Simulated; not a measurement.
## Nudged elastic band run: BClH5NO

The input (input.yaml):

```yaml
crystal:
  periodic: [false, false, false]
  atoms:
    - { symbol: B, position_ang: [0.10597, -0.332272, -0.200317] }
    - { symbol: H, position_ang: [0.046457, -0.82524, 0.903952] }
    - { symbol: "N", position_ang: [1.311136, -0.195881, -0.882455] }
    - { symbol: H, position_ang: [2.205727, -0.41354, -0.443828] }
    - { symbol: H, position_ang: [1.385334, 0.219947, -1.811827] }
    - { symbol: Cl, position_ang: [-1.430921, 0.104105, -1.027879] }
    - { symbol: O, position_ang: [-0.272075, 2.202426, 1.195135] }
    - { symbol: H, position_ang: [-0.922455, 1.98468, 0.497302] }
    - { symbol: H, position_ang: [-0.574973, 1.632073, 1.926318] }
basis:
  gaussian: { orbitals: def2-SVP }
hamiltonian:
  xc: pbe
neb:
  order_check: false
  images: 7
  f_tol: 0.05
  max_iterations: 60
  final_atoms:
    - { symbol: B, position_ang: [0.05787874, 0.51739848, -0.83660904] }
    - { symbol: H, position_ang: [-0.43215928, 0.45772634, 3.36697089] }
    - { symbol: "N", position_ang: [1.33825063, 0.0459354, -1.17197546] }
    - { symbol: H, position_ang: [1.5096584, -0.59847838, -1.93942444] }
    - { symbol: H, position_ang: [2.16398125, 0.32085959, -0.64123235] }
    - { symbol: Cl, position_ang: [-1.36350493, -0.01162397, -1.81129118] }
    - { symbol: O, position_ang: [-0.11696185, 1.37352498, 0.22366881] }
    - { symbol: H, position_ang: [-1.04906988, 1.63163495, 0.32633493] }
    - { symbol: H, position_ang: [-0.25387308, 0.63932062, 2.63995883] }
  initial_path:
    images:
      - { positions_ang: [[0.10597, -0.332272, -0.200317], [0.046457, -0.82524, 0.903952], [1.311136, -0.195881, -0.882455], [2.205727, -0.41354, -0.443828], [1.385334, 0.219947, -1.811827], [-1.430921, 0.104105, -1.027879], [-0.272075, 2.202426, 1.195135], [-0.922455, 1.98468, 0.497302], [-0.574973, 1.632073, 1.926318]] }
      - { positions_ang: [[0.07747181, -0.24831094, -0.15085173], [0.03084214, -0.61911103, 1.06234335], [1.31787367, -0.15110273, -0.85447899], [2.10193161, -0.54556874, -0.58851879], [1.49055876, 0.38851235, -1.61981737], [-1.47662982, 0.0863713, -1.00608672], [-0.25349145, 2.05532487, 1.03141708], [-0.97433477, 1.97241227, 0.45355806], [-0.46002196, 1.43777067, 1.82883612]] }
      - { positions_ang: [[0.04897362, -0.16434988, -0.10138647], [0.01522728, -0.41298205, 1.2207347], [1.32461134, -0.10632446, -0.82650298], [1.99813622, -0.67759748, -0.73320957], [1.59578353, 0.55707769, -1.42780774], [-1.52233863, 0.0686376, -0.98429445], [-0.23490789, 1.90822373, 0.86769915], [-1.02621453, 1.96014453, 0.40981412], [-0.34507092, 1.24346833, 1.73135424]] }
      - { positions_ang: [[0.02047543, -0.08038882, -0.0519212], [-0.00038758, -0.20685308, 1.37912605], [1.331349, -0.0615462, -0.79852697], [1.89434083, -0.80962622, -0.87790036], [1.70100829, 0.72564304, -1.2357981], [-1.56804745, 0.05090389, -0.96250217], [-0.21632434, 1.7611226, 0.70398123], [-1.0780943, 1.9478768, 0.36607018], [-0.23011988, 1.049166, 1.63387236]] }
      - { positions_ang: [[-0.00802276, 0.00357223, -0.00245594], [-0.01600244, -0.00072411, 1.5375174], [1.33808667, -0.01676793, -0.77055097], [1.79054544, -0.94165496, -1.02259115], [1.80623305, 0.89420838, -1.04378847], [-1.61375627, 0.03317019, -0.9407099], [-0.19774078, 1.61402146, 0.5402633], [-1.12997407, 1.93560906, 0.32232623], [-0.11516884, 0.85486367, 1.53639048]] }
      - { positions_ang: [[0.00845262, 0.1320288, -0.21099421], [-0.12004165, 0.1138885, 1.99488077], [1.33812766, -0.0010921, -0.87090709], [1.72032368, -0.85586082, -1.25179947], [1.8956701, 0.75087119, -0.94314944], [-1.55119343, 0.02197165, -1.15835522], [-0.17754605, 1.55389734, 0.46111468], [-1.10974802, 1.85961553, 0.32332841], [-0.1498449, 0.8009779, 1.81228257]] }
      - { positions_ang: [[0.02492799, 0.26048536, -0.41953249], [-0.22408086, 0.22850111, 2.45224414], [1.33816865, 0.01458374, -0.97126321], [1.65010192, -0.77006667, -1.48100779], [1.98510715, 0.60753399, -0.84251041], [-1.4886306, 0.01077311, -1.37600054], [-0.15735132, 1.49377322, 0.38196605], [-1.08952197, 1.783622, 0.32433058], [-0.18452096, 0.74709214, 2.08817466]] }
      - { positions_ang: [[0.04140336, 0.38894192, -0.62807076], [-0.32812007, 0.34311373, 2.90960752], [1.33820964, 0.03025957, -1.07161933], [1.57988016, -0.68427253, -1.71021612], [2.0745442, 0.46419679, -0.74187138], [-1.42606776, -0.00042543, -1.59364586], [-0.13715659, 1.4336491, 0.30281743], [-1.06929592, 1.70762847, 0.32533276], [-0.21919702, 0.69320638, 2.36406674]] }
      - { positions_ang: [[0.05787874, 0.51739848, -0.83660904], [-0.43215928, 0.45772634, 3.36697089], [1.33825063, 0.0459354, -1.17197546], [1.5096584, -0.59847838, -1.93942444], [2.16398125, 0.32085959, -0.64123235], [-1.36350493, -0.01162397, -1.81129118], [-0.11696185, 1.37352498, 0.22366881], [-1.04906988, 1.63163495, 0.32633493], [-0.25387308, 0.63932062, 2.63995883]] }
```

Run as:

```bash
$ dft run input.yaml --threads 2 --pin off --max-ram 3072MiB --backend cpu --events-out ev --progress --plain --runs-dir out
```

Output, in part (warnings, iteration lines):

```
NEB end point (image 0): max|allowed force component| = 1.862e-2 eV/Å (the criterion of neb.relax_end_points is 1.000e-2)
NEB end point (image 8): max|allowed force component| = 1.882e-2 eV/Å (the criterion of neb.relax_end_points is 1.000e-2)
NEB iter   1: max|band force component| = 8.956e0 eV/Å  barrier→ = 3.1364 eV  barrier← = 4.0940 eV  Δτ_max = 0.2000 Å  (242 SCF iters)
NEB iter   2: max|band force component| = 4.003e0 eV/Å  barrier→ = 1.8283 eV  barrier← = 2.7859 eV  Δτ_max = 0.2000 Å  (236 SCF iters)
NEB iter   3: max|band force component| = 3.544e0 eV/Å  barrier→ = 1.2468 eV  barrier← = 2.2044 eV  Δτ_max = 0.1964 Å  (232 SCF iters)
NEB iter   4: max|band force component| = 1.925e0 eV/Å  barrier→ = 1.1644 eV  barrier← = 2.1220 eV  Δτ_max = 0.1986 Å  (215 SCF iters)
NEB iter   5: max|band force component| = 2.303e0 eV/Å  barrier→ = 0.8471 eV  barrier← = 1.8047 eV  Δτ_max = 0.0999 Å  (213 SCF iters)
NEB iter   6: max|band force component| = 1.554e0 eV/Å  barrier→ = 0.7562 eV  barrier← = 1.7138 eV  Δτ_max = 0.1005 Å  (198 SCF iters)
NEB iter   7: max|band force component| = 1.284e0 eV/Å  barrier→ = 0.6827 eV  barrier← = 1.6403 eV  Δτ_max = 0.0995 Å  (198 SCF iters)
NEB iter   8: max|band force component| = 6.088e-1 eV/Å  barrier→ = 0.9212 eV  barrier← = 1.8788 eV  Δτ_max = 0.1965 Å  (204 SCF iters)
NEB iter   9: max|band force component| = 6.928e-1 eV/Å  barrier→ = 1.2085 eV  barrier← = 2.1662 eV  Δτ_max = 0.1001 Å  (208 SCF iters)
NEB iter  10: max|band force component| = 1.830e0 eV/Å  barrier→ = 1.2207 eV  barrier← = 2.1783 eV  Δτ_max = 0.0501 Å  (201 SCF iters)
NEB iter  11: max|band force component| = 7.377e-1 eV/Å  barrier→ = 1.0998 eV  barrier← = 2.0574 eV  Δτ_max = 0.0994 Å  (197 SCF iters)
NEB iter  12: max|band force component| = 5.095e-1 eV/Å  barrier→ = 0.9537 eV  barrier← = 1.9113 eV  Δτ_max = 0.1000 Å  (198 SCF iters)
NEB iter  13: max|band force component| = 1.828e0 eV/Å  barrier→ = 0.9057 eV  barrier← = 1.8633 eV  Δτ_max = 0.0503 Å  (195 SCF iters)
NEB iter  14: max|band force component| = 1.048e0 eV/Å  barrier→ = 0.8160 eV  barrier← = 1.7736 eV  Δτ_max = 0.1002 Å  (192 SCF iters)
NEB iter  15: max|band force component| = 3.675e-1 eV/Å  barrier→ = 0.6972 eV  barrier← = 1.6549 eV  CI = image 4  Δτ_max = 0.2000 Å  (195 SCF iters)
NEB iter  16: max|band force component| = 8.773e-1 eV/Å  barrier→ = 0.9485 eV  barrier← = 1.9061 eV  CI = image 4  Δτ_max = 0.1001 Å  (206 SCF iters)
NEB iter  17: max|band force component| = 6.476e-1 eV/Å  barrier→ = 1.0159 eV  barrier← = 1.9735 eV  CI = image 4  Δτ_max = 0.1968 Å  (189 SCF iters)
NEB iter  18: max|band force component| = 9.879e-1 eV/Å  barrier→ = 1.0914 eV  barrier← = 2.0490 eV  CI = image 4  Δτ_max = 0.1979 Å  (204 SCF iters)
NEB iter  19: max|band force component| = 9.871e-1 eV/Å  barrier→ = 1.1536 eV  barrier← = 2.1112 eV  CI = image 4  Δτ_max = 0.1976 Å  (200 SCF iters)
NEB iter  20: max|band force component| = 1.437e0 eV/Å  barrier→ = 1.2011 eV  barrier← = 2.1587 eV  CI = image 4  Δτ_max = 0.1002 Å  (197 SCF iters)
NEB iter  21: max|band force component| = 1.009e0 eV/Å  barrier→ = 1.2195 eV  barrier← = 2.1771 eV  CI = image 4  Δτ_max = 0.1979 Å  (197 SCF iters)
NEB iter  22: max|band force component| = 2.400e0 eV/Å  barrier→ = 1.2607 eV  barrier← = 2.2183 eV  CI = image 3  Δτ_max = 0.0991 Å  (201 SCF iters)
NEB iter  23: max|band force component| = 1.463e0 eV/Å  barrier→ = 1.1577 eV  barrier← = 2.1153 eV  CI = image 3  Δτ_max = 0.0993 Å  (191 SCF iters)
NEB iter  24: max|band force component| = 1.543e0 eV/Å  barrier→ = 1.0761 eV  barrier← = 2.0337 eV  CI = image 3  Δτ_max = 0.1000 Å  (195 SCF iters)
NEB iter  25: max|band force component| = 1.263e0 eV/Å  barrier→ = 0.9552 eV  barrier← = 1.9128 eV  CI = image 3  Δτ_max = 0.0998 Å  (194 SCF iters)
NEB iter  26: max|band force component| = 9.805e-1 eV/Å  barrier→ = 0.8479 eV  barrier← = 1.8055 eV  CI = image 3  Δτ_max = 0.1973 Å  (194 SCF iters)
NEB iter  27: max|band force component| = 1.291e0 eV/Å  barrier→ = 0.6734 eV  barrier← = 1.6311 eV  CI = image 3  Δτ_max = 0.0999 Å  (211 SCF iters)
NEB iter  28: max|band force component| = 1.208e0 eV/Å  barrier→ = 0.5506 eV  barrier← = 1.5082 eV  CI = image 3  Δτ_max = 0.0988 Å  (195 SCF iters)
NEB iter  29: max|band force component| = 1.241e0 eV/Å  barrier→ = 0.4566 eV  barrier← = 1.4142 eV  CI = image 3  Δτ_max = 0.1991 Å  (197 SCF iters)
NEB iter  30: max|band force component| = 2.420e0 eV/Å  barrier→ = 0.3563 eV  barrier← = 1.3139 eV  CI = image 5  Δτ_max = 0.1982 Å  (207 SCF iters)
NEB iter  31: max|band force component| = 1.295e0 eV/Å  barrier→ = 0.5083 eV  barrier← = 1.4659 eV  CI = image 3  Δτ_max = 0.1959 Å  (205 SCF iters)
NEB iter  32: max|band force component| = 1.543e0 eV/Å  barrier→ = 0.3217 eV  barrier← = 1.2793 eV  CI = image 3  Δτ_max = 0.1003 Å  (214 SCF iters)
NEB iter  33: max|band force component| = 9.668e-1 eV/Å  barrier→ = 0.2876 eV  barrier← = 1.2452 eV  CI = image 3  Δτ_max = 0.1005 Å  (196 SCF iters)
NEB iter  34: max|band force component| = 5.173e-1 eV/Å  barrier→ = 0.2848 eV  barrier← = 1.2424 eV  CI = image 3  Δτ_max = 0.0996 Å  (197 SCF iters)
NEB iter  35: max|band force component| = 3.241e-1 eV/Å  barrier→ = 0.2797 eV  barrier← = 1.2373 eV  CI = image 3  Δτ_max = 0.0991 Å  (195 SCF iters)
NEB iter  36: max|band force component| = 5.372e-1 eV/Å  barrier→ = 0.2781 eV  barrier← = 1.2357 eV  CI = image 3  Δτ_max = 0.0498 Å  (192 SCF iters)
NEB iter  37: max|band force component| = 2.492e-1 eV/Å  barrier→ = 0.2843 eV  barrier← = 1.2419 eV  CI = image 3  Δτ_max = 0.0847 Å  (194 SCF iters)
NEB iter  38: max|band force component| = 2.742e-1 eV/Å  barrier→ = 0.2833 eV  barrier← = 1.2409 eV  CI = image 3  Δτ_max = 0.0991 Å  (194 SCF iters)
NEB iter  39: max|band force component| = 3.324e-1 eV/Å  barrier→ = 0.2830 eV  barrier← = 1.2407 eV  CI = image 3  Δτ_max = 0.1000 Å  (194 SCF iters)
NEB iter  40: max|band force component| = 4.413e-1 eV/Å  barrier→ = 0.2838 eV  barrier← = 1.2414 eV  CI = image 3  Δτ_max = 0.1001 Å  (196 SCF iters)
NEB iter  41: max|band force component| = 4.888e-1 eV/Å  barrier→ = 0.2736 eV  barrier← = 1.2312 eV  CI = image 3  Δτ_max = 0.1997 Å  (195 SCF iters)
NEB iter  42: max|band force component| = 6.881e-1 eV/Å  barrier→ = 0.2591 eV  barrier← = 1.2167 eV  CI = image 3  Δτ_max = 0.2000 Å  (206 SCF iters)
NEB iter  43: max|band force component| = 6.702e-1 eV/Å  barrier→ = 0.2385 eV  barrier← = 1.1961 eV  CI = image 3  Δτ_max = 0.2000 Å  (202 SCF iters)
NEB iter  44: max|band force component| = 3.522e0 eV/Å  barrier→ = 0.3157 eV  barrier← = 1.2733 eV  CI = image 4  Δτ_max = 0.0998 Å  (203 SCF iters)
NEB iter  45: max|band force component| = 3.652e0 eV/Å  barrier→ = 0.2528 eV  barrier← = 1.2104 eV  CI = image 4  Δτ_max = 0.1010 Å  (196 SCF iters)
NEB iter  46: max|band force component| = 2.299e0 eV/Å  barrier→ = 0.2644 eV  barrier← = 1.2220 eV  CI = image 3  Δτ_max = 0.1999 Å  (194 SCF iters)
NEB iter  47: max|band force component| = 4.112e0 eV/Å  barrier→ = 0.3859 eV  barrier← = 1.3435 eV  CI = image 4  Δτ_max = 0.2000 Å  (209 SCF iters)
NEB iter  48: max|band force component| = 1.857e0 eV/Å  barrier→ = 0.3110 eV  barrier← = 1.2686 eV  CI = image 3  Δτ_max = 0.1999 Å  (200 SCF iters)
NEB iter  49: max|band force component| = 3.663e0 eV/Å  barrier→ = 0.5156 eV  barrier← = 1.4732 eV  CI = image 4  Δτ_max = 0.1980 Å  (201 SCF iters)
NEB iter  50: max|band force component| = 3.185e0 eV/Å  barrier→ = 0.3561 eV  barrier← = 1.3138 eV  CI = image 4  Δτ_max = 0.1985 Å  (199 SCF iters)
NEB iter  51: max|band force component| = 2.838e0 eV/Å  barrier→ = 0.5283 eV  barrier← = 1.4859 eV  CI = image 3  Δτ_max = 0.1914 Å  (197 SCF iters)
NEB iter  52: max|band force component| = 3.831e0 eV/Å  barrier→ = 0.6226 eV  barrier← = 1.5802 eV  CI = image 4  Δτ_max = 0.2000 Å  (205 SCF iters)
NEB iter  53: max|band force component| = 3.593e0 eV/Å  barrier→ = 0.3957 eV  barrier← = 1.3533 eV  CI = image 4  Δτ_max = 0.1965 Å  (197 SCF iters)
NEB iter  54: max|band force component| = 2.932e0 eV/Å  barrier→ = 0.2736 eV  barrier← = 1.2312 eV  CI = image 4  Δτ_max = 0.1992 Å  (211 SCF iters)
NEB iter  55: max|band force component| = 4.940e0 eV/Å  barrier→ = 0.3292 eV  barrier← = 1.2868 eV  CI = image 3  Δτ_max = 0.2000 Å  (205 SCF iters)
NEB iter  56: max|band force component| = 2.743e0 eV/Å  barrier→ = 1.3480 eV  barrier← = 2.3056 eV  CI = image 4  Δτ_max = 0.1989 Å  (205 SCF iters)
NEB iter  57: max|band force component| = 3.377e0 eV/Å  barrier→ = 1.2456 eV  barrier← = 2.2032 eV  CI = image 4  Δτ_max = 0.2000 Å  (194 SCF iters)
NEB iter  58: max|band force component| = 3.353e0 eV/Å  barrier→ = 1.0054 eV  barrier← = 1.9630 eV  CI = image 4  Δτ_max = 0.2000 Å  (196 SCF iters)
NEB iter  59: max|band force component| = 1.160e0 eV/Å  barrier→ = 0.3415 eV  barrier← = 1.2991 eV  CI = image 4  Δτ_max = 0.2000 Å  (203 SCF iters)
NEB iter  60: max|band force component| = 1.059e0 eV/Å  barrier→ = 0.3054 eV  barrier← = 1.2630 eV  CI = image 4  Δτ_max = 0.1954 Å  (201 SCF iters)
Error: NEB band did not converge after 60 iterations: max|band force component| = 1.06e0 eV/Å (threshold 5.0e-2); raise `neb.max_iterations` in a new run, which can start from the last band evaluated (`neb.initial_path`, with `crystal.atoms` and `neb.final_atoms` set to its first and last images), …
```

The run ended unconverged. The band didn't meet its force threshold, so its energies are provisional: the largest band force was still 1.06 eV/Å, and over the last iterations the top moved between 0.31 and 1.01 eV. Neighbouring images lie up to 3.1 Å apart, so the band is torn or far too coarse. The orbitals stay closed-shell, which can raise the energy where a bond breaks towards radicals; this wasn't checked here.

Final band (atoms are numbered from 1 in the order of the input):

```json
{"image": "0", "path coordinate (Å)": "0.00", "energy (kcal/mol)": "0.0", "B1–H2 (Å)": "1.21", "O7–H9 (Å)": "0.98", "B1–O7 (Å)": "2.92"}
{"image": "1", "path coordinate (Å)": "0.30", "energy (kcal/mol)": "0.2", "B1–H2 (Å)": "1.21", "O7–H9 (Å)": "0.98", "B1–O7 (Å)": "2.83"}
{"image": "2", "path coordinate (Å)": "0.60", "energy (kcal/mol)": "0.8", "B1–H2 (Å)": "1.21", "O7–H9 (Å)": "0.98", "B1–O7 (Å)": "2.70"}
{"image": "3", "path coordinate (Å)": "0.90", "energy (kcal/mol)": "3.2", "B1–H2 (Å)": "1.23", "O7–H9 (Å)": "1.00", "B1–O7 (Å)": "2.42"}
{"image": "4", "path coordinate (Å)": "1.21", "energy (kcal/mol)": "7.0", "B1–H2 (Å)": "1.24", "O7–H9 (Å)": "1.00", "B1–O7 (Å)": "2.11"}
{"image": "5", "path coordinate (Å)": "4.27", "energy (kcal/mol)": "-21.7", "B1–H2 (Å)": "4.07", "O7–H9 (Å)": "2.79", "B1–O7 (Å)": "1.37"}
{"image": "6", "path coordinate (Å)": "7.33", "energy (kcal/mol)": "-21.8", "B1–H2 (Å)": "3.76", "O7–H9 (Å)": "4.85", "B1–O7 (Å)": "1.37"}
{"image": "7", "path coordinate (Å)": "10.38", "energy (kcal/mol)": "-21.8", "B1–H2 (Å)": "2.93", "O7–H9 (Å)": "4.03", "B1–O7 (Å)": "1.37"}
{"image": "8", "path coordinate (Å)": "13.43", "energy (kcal/mol)": "-22.1", "B1–H2 (Å)": "4.23", "O7–H9 (Å)": "2.53", "B1–O7 (Å)": "1.37"}
```

Run time: 8.9 min on 2 threads of Arm Neoverse V1, on a shared host, peak memory 0.12 GiB.
